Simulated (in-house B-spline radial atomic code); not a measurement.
RPA and G0W0 on PBE: Og7+

Configuration [Rn] 5f14 6d10 7s1, highest spin, mean-field start PBE. Computed with an all-electron radial atomic-structure program (B-spline basis): all electrons, scalar-relativistic (spin-free one-electron X2C), finite nucleus, each spin shell either full or empty, empty states to l = 9 with an (l + 1/2)⁻⁴ tail; G0W0 by contour deformation at full frequency.

The configuration is carried over from the isoelectronic series.

Without the two-electron picture change, the correlation of inner shells comes somewhat too large for so heavy an element.

Command:
```bash
python run_gw.py task.json out
```
Settings (radii: box in bohr, nucleus in fm):
```
Z                        118
electrons                111
configuration            [Rn] 5f14 6d10 7s1
hamiltonian              x2c
method                   pbe,pbe
lmax                     9
rms_radius               6.13519
spin_polarised           True
box_radius               8.41
intervals                65
```

Cost of the run: 22 s on 1 thread of Arm Neoverse N1, with other jobs on the host.

Energies (hartree):

| term | value |
| --- | --- |
| mean-field total | -54318.91974 |
| Hartree-Fock functional on these orbitals | -54296.69600 |
| direct second order | -12.651 |
| second-order exchange | 3.0312 |
| SOSEX correction | 2.8929 |

Q: What is the RPA correlation energy, and what remains with SOSEX?

A: RPA gives -11.273 hartree (-2.76 eV per electron); RPA + SOSEX gives -8.3799, and the second-order doubles -9.6195 hartree (no singles). RPA lacks exchange-type terms and so overcorrelates at short range.

Quasi-particle levels (eV):

```json
{"level": "7s up", "occupied": "yes", "mean field": "-101.13", "Σx - vxc": "-5.09", "Σc": "?", "QP weight": "?", "G0W0": "?"}
{"level": "6d down", "occupied": "yes", "mean field": "-113.01", "Σx - vxc": "-8.18", "Σc": "-0.69", "QP weight": "0.918", "G0W0": "-121.87"}
{"level": "6d up", "occupied": "yes", "mean field": "-113.58", "Σx - vxc": "-8.64", "Σc": "-0.50", "QP weight": "0.903", "G0W0": "-122.72"}
{"level": "7s down", "occupied": "no", "mean field": "-100.13", "Σx - vxc": "8.75", "Σc": "-3.01", "QP weight": "0.967", "G0W0": "-94.39"}
```

G0W0 = mean field + (Σx - vxc) + Σc, with Σc (partial-wave tail included) taken at the quasi-particle energy. Only the outer levels were computed. Levels of low weight are left out.

Q: Where does G0W0 put 7s up?

A: At -108.14 eV, with Σc = -1.92 eV and a quasi-particle weight of 0.965.
